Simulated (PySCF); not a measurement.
# How the method changes the constants of CmC

State: 2S+1 = 11, about 7.1 electrons in the 5f shell (Mulliken). Set-up: basis Cm ANO-RCC-VDZP, C ANO-RCC-VDZP; spin-free X2C with a Gaussian nucleus; PySCF 2.14. De refers to Cm (5f7 6d1 7s2) + C in their high-spin ground configurations, without counterpoise correction. The functionals are run spin-unrestricted. A positive dipole means Cm(−)C(+). Levels whose curve was spin-contaminated or gave no clean fit are not listed.

| Level | Re (Å) | ωe (cm⁻¹) | De (eV) | μ (D) | CPU s a point (SCF and correlation, without the integrals) |
| --- | --- | --- | --- | --- | --- |
| ROHF | 2.078 | 753 | n/a | -6.15 | 1.4 |
| ROHF-MP2 | 2.034 | 757 | n/a | n/a | 2.2 |
| ROHF-SCS-MP2 | 2.048 | 743 | n/a | n/a | n/a |
| PBE | 2.074 | 678 | 4.12 | -4.36 | 2.6 |
| PBEsol | 2.059 | 693 | 4.44 | -4.25 | 1.8 |
| r²SCAN | 2.063 | 708 | 3.88 | -4.58 | 7.6 |
| TPSSh | 2.064 | 713 | 3.77 | -4.72 | 9.9 |
| PBE0 | 2.052 | 733 | 3.56 | -4.81 | 7.7 |
| LC-ωPBE | 2.035 | 765 | 3.51 | -5.32 | 66 |

Problem. What does a quarter of exact exchange do here, going from PBE to PBE0?

Solution. PBE0 less PBE: -2.2 pm in Re, +8.1 % in ωe, -0.56 eV in De. Exact exchange removes part of the self-interaction that spreads semilocal densities, and in most molecules shortens and stiffens the bond and lowers De.

Problem. What does the step from GGA to meta-GGA do here, going from PBE to r²SCAN?

Solution. r²SCAN less PBE: -1.1 pm in Re, +4.4 % in ωe, -0.24 eV in De. 

Correlated steps freeze 35 core orbitals. These are scalar-relativistic numbers at best; spin–orbit coupling would shift them, the dissociation energy most. With d or f electrons several states lie close, and the lowest PBE0 determinant need not be the measured ground state.

The whole job (state search and all levels along the bond) took about 23 min on 2 threads of Intel Xeon Platinum 8375C @ 2.90GHz (shared host), peak memory 3.3 GiB.
